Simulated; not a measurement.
`S[SiH2][SnH3]` + `BNC` → `BN(C)[SiH2]S` + `[SnH4]`  (cleavage of the Si–Sn bond)

Computed with an electronic-structure code on PBE0-D4/def2-TZVP structures; ΔE is electronic, products minus reactants. CBS: MP2 limit from def2 TZ/QZ plus the TZ coupled-cluster correction, frozen cores. DFT in def2-TZVPP. B3LYP here is the variant with VWN-RPA as its local correlation; programs differ in this. def2 core potentials past Kr. For Sn outer-core shells are correlated without core-valence functions, which leaves a few kJ/mol of doubt a bond. Each species was taken in one conformer, which may not be the lowest.

```json
{"level": "PBE-D4", "ΔE (kJ/mol)": "4.0", "difference from CCSD(T)/CBS": "12.2"}
{"level": "r2SCAN-D4", "ΔE (kJ/mol)": "-7.1", "difference from CCSD(T)/CBS": "1.1"}
{"level": "PBE0-D4", "ΔE (kJ/mol)": "-0.3", "difference from CCSD(T)/CBS": "7.9"}
{"level": "ωB97X-V", "ΔE (kJ/mol)": "-12.4", "difference from CCSD(T)/CBS": "-4.2"}
{"level": "ωB97M-V", "ΔE (kJ/mol)": "-14.7", "difference from CCSD(T)/CBS": "-6.5"}
{"level": "PBE", "ΔE (kJ/mol)": "8.5", "difference from CCSD(T)/CBS": "16.7"}
{"level": "r2SCAN", "ΔE (kJ/mol)": "-5.7", "difference from CCSD(T)/CBS": "2.5"}
{"level": "PBE0", "ΔE (kJ/mol)": "3.5", "difference from CCSD(T)/CBS": "11.7"}
{"level": "B3LYP", "ΔE (kJ/mol)": "-1.7", "difference from CCSD(T)/CBS": "6.5"}
{"level": "HF/def2-TZVPP", "ΔE (kJ/mol)": "-16.0", "difference from CCSD(T)/CBS": "-7.8"}
{"level": "MP2/def2-TZVPP", "ΔE (kJ/mol)": "-18.1", "difference from CCSD(T)/CBS": "-9.9"}
{"level": "CCSD/def2-TZVPP", "ΔE (kJ/mol)": "-15.2", "difference from CCSD(T)/CBS": "-7.0"}
{"level": "HF/def2-QZVPP", "ΔE (kJ/mol)": "-16.7", "difference from CCSD(T)/CBS": "-8.5"}
{"level": "SCS-MP2/def2-QZVPP", "ΔE (kJ/mol)": "-15.0", "difference from CCSD(T)/CBS": "-6.8"}
{"level": "HF/CBS(def2)", "ΔE (kJ/mol)": "-16.7", "difference from CCSD(T)/CBS": "-8.5"}
{"level": "CCSD/CBS(def2)", "ΔE (kJ/mol)": "-7.5", "difference from CCSD(T)/CBS": "0.7"}
{"level": "CCSD(T)/CBS", "ΔE (kJ/mol)": "-8.2", "difference from CCSD(T)/CBS": "0"}
```

Largest T1 diagnostic among the species: 0.013.

The D4 term adds −6.9 kJ/mol with B3LYP and −3.7 kJ/mol with PBE0; it sums over pairs of atoms, weighted by their polarisabilities, and B3LYP, whose exchange is more repulsive, gets the larger term. From PBE to PBE0 (25 % exact exchange), in def2-TZVPP and without D4, ΔE moves by −5.0 kJ/mol.

CCSD(T)/CBS has its own doubt, a few kJ/mol and more with outer-core shells, so smaller differences from it don't rank the levels.

Wall times of runs on species here (5 to 13 atoms): PBE-D4/def2-TZVPP single point (4 runs), 0.71 to 3.7 s each; PBE0-D4/def2-TZVPP single point (4 runs), 0.6 to 4.4 s each; r2SCAN-D4/def2-TZVPP single point (4 runs), 1.1 to 7.5 s each; wB97M-V/def2-TZVPP single point (4 runs), 3 to 18 s each; PBE0-D4/def2-TZVP relaxation (4 runs), 2.6 to 57 s each; CCSD(T)/def2-TZVPP single point (4 runs), 4.3 s to 4.6 min each. They ran on 2 to 4 threads of various AMD EPYC and Arm Neoverse processors. The hosts were shared, and the program was a development build.
